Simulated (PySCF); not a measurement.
Substituent chemical shifts

Parent skeleton `[CH3:1][C:2](=[O:3])[N:4]([CH3:5])[SiH3:6]`; one hydrogen on atom 6 is replaced by X. Hydrogens on one atom are averaged.

Calculated, not measured (PySCF 2.14): GFN2-xTB structure, shieldings: GIAO PBE0/pcSseg-1. No solvent, relativity neglected, fast rotation and ring inversion assumed for equivalent nuclei, single conformer.

Scale: ¹³C, ²⁹Si, ¹H vs TMS; H2O for ¹⁷O; ¹⁵N vs NH3 (reference shieldings calculated alike).

Parent (X = H): C1 20.5, C2 182.4, O3 450.2, N4 123.4, C5 32.8, Si6 -63.0, H(C1) 2.12, H(C5) 2.96, H(Si6) 4.49 ppm. Effects are Δδ = δ(X) − δ(H), positive for deshielding.

Known members:
```json
{"X": "N=CH2", "C1": "+0.9", "C2": "-0.7", "O3": "-3.2", "N4": "+7.7", "C5": "+0.6", "Si6": "+20.6", "H(C1)": "-0.07", "H(C5)": "+0.11", "H(Si6)": "+0.66"}
{"X": "cPr", "C1": "+0.2", "C2": "+0.1", "O3": "-3.8", "N4": "+9.4", "C5": "+0.1", "Si6": "+37.0", "H(C1)": "+0.01", "H(C5)": "+0.00", "H(Si6)": "-0.21"}
{"X": "CH2CN", "C1": "-0.6", "C2": "+3.6", "O3": "-15.1", "N4": "+11.7", "C5": "-0.5", "Si6": "+15.8", "H(C1)": "+0.16", "H(C5)": "+0.09", "H(Si6)": "+0.20"}
{"X": "CH2OCH3", "C1": "+0.3", "C2": "+0.2", "O3": "-7.3", "N4": "-0.7", "C5": "-1.4", "Si6": "+12.1", "H(C1)": "-0.03", "H(C5)": "-0.32", "H(Si6)": "+0.60"}
{"X": "OC2H5", "C1": "+1.6", "C2": "+0.1", "O3": "-27.2", "N4": "+4.5", "C5": "-2.6", "Si6": "+11.8", "H(C1)": "-0.07", "H(C5)": "-0.10", "H(Si6)": "+0.57"}
```

Four more derivatives gave (Δδ, ppm):
```json
{"compound": "1", "C1": "+0.4", "C2": "-1.2", "O3": "-39.0", "N4": "+10.1", "C5": "-0.9", "Si6": "+5.5", "H(C1)": "-0.06", "H(C5)": "-0.03", "H(Si6)": "+0.59"}
{"compound": "2", "C1": "+3.5", "C2": "-3.7", "O3": "+11.0", "N4": "-1.3", "C5": "+0.5", "Si6": "+27.6", "H(C1)": "-0.08", "H(C5)": "+0.08", "H(Si6)": "+0.91"}
{"compound": "3", "C1": "+1.2", "C2": "+0.6", "O3": "-8.6", "N4": "+11.6", "C5": "+0.5", "Si6": "+28.6", "H(C1)": "+0.00", "H(C5)": "+0.03", "H(Si6)": "+0.40"}
{"compound": "4", "C1": "+0.7", "C2": "-0.5", "O3": "+0.1", "N4": "+6.9", "C5": "+0.3", "Si6": "+30.8", "H(C1)": "-0.02", "H(C5)": "+0.00", "H(Si6)": "+0.12"}
```

Task: Their substituents are CH2SiH3, NH2, NHSiH3, OSiH3. Which is which?

Result: 1: X = OSiH3 (CC(=O)N(C)[SiH2]O[SiH3]); 2: X = NH2 (CC(=O)N(C)[SiH2]N); 3: X = NHSiH3 (CC(=O)N(C)[SiH2]N[SiH3]); 4: X = CH2SiH3 (CC(=O)N(C)[SiH2]C[SiH3]).

Unscaled 17O shifts of doubly bonded oxygen tend to come out too high, by tens of ppm or more. Experimental scales use liquid or dissolved standards, which lie at an offset from isolated H2O (liquid H2O: subtract about 36 ppm) and NH3 (liquid NH3: subtract about 20 ppm).

Timing: 10 timed runs behind this (PBE0/pcSseg-1 NMR shielding; inputs of 15 to 22 atoms) needed 31 s to 2.4 min of wall time each (median 1.8 min), on one thread of various AMD EPYC, Arm Neoverse and Intel Xeon processors. The hosts were shared, so the times are rough.
